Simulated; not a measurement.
One change: `CCC[SiH2]S` becomes `CCCI`.

PBE0-D4/def2-TZVP geometries, multiplicity 1. Each molecule was computed in one conformer, which needn't be the lowest.

Elements past krypton have def2 core potentials.

```
                                          property  `CCC[SiH2]S`
    size of the dipole moment (PBE/def2-TZVPP) / D          1.74
size of the dipole moment (ωB97M-V/def2-TZVPP) / D          1.74
                HOMO energy (PBE0/def2-TZVPP) / eV         -7.28
             HOMO energy (ωB97M-V/def2-TZVPP) / eV         -9.47
               HOMO–LUMO gap (PBE/def2-TZVPP) / eV          5.57
  size of the dipole moment (B3LYP/def2-TZVPP) / D          1.74
```

Problem. Give the same properties after the change, and the shifts. (Estimate.)

Solution. Computed: 
| property | `CCCI` | shift |
| --- | --- | --- |
| size of the dipole moment (PBE/def2-TZVPP) / D | 2.03 | 0.29 |
| size of the dipole moment (ωB97M-V/def2-TZVPP) / D | 2.03 | 0.29 |
| HOMO energy (PBE0/def2-TZVPP) / eV | -7.16 | 0.12 |
| HOMO energy (ωB97M-V/def2-TZVPP) / eV | -9.33 | 0.14 |
| HOMO–LUMO gap (PBE/def2-TZVPP) / eV | 4.45 | -1.12 |
| size of the dipole moment (B3LYP/def2-TZVPP) / D | 2.05 | 0.31 |

With PBE0 the HOMO rises by 0.12 eV and the LUMO falls by 1.03 eV, so the gap narrows by about 1.15 eV. PBE moves the HOMO by 0.05 eV and ωB97M-V by 0.14 eV. Dipoles are sizes alone; their direction can turn.

B3LYP here is the variant with VWN-RPA as its local correlation; programs differ in this.

Spin–orbit coupling is left out; it splits and shifts lone-pair levels of the heavy atoms by tenths of an eV.

Positive LUMOs are unbound, so they and the gaps depend on the basis.

Wall-clock times of runs on species here (11 to 15 atoms): PBE0-D4/def2-TZVPP single point (2 runs), 2 to 2.6 s each on 2 to 4 threads, plus one NVIDIA H100 GPU for one of the runs; wB97M-V/def2-TZVPP single point (2 runs), 3.5 to 10 s each on 2 to 4 threads, plus one NVIDIA H100 GPU for one of the runs; PBE0-D4/def2-TZVP relaxation (2 runs), 12 to 18 s each on 2 to 4 threads, plus one NVIDIA H100 GPU for one of the runs. They ran on AMD EPYC 7R13 or Arm Neoverse V2. The hosts and some GPUs were shared with other jobs. The program was a development build.
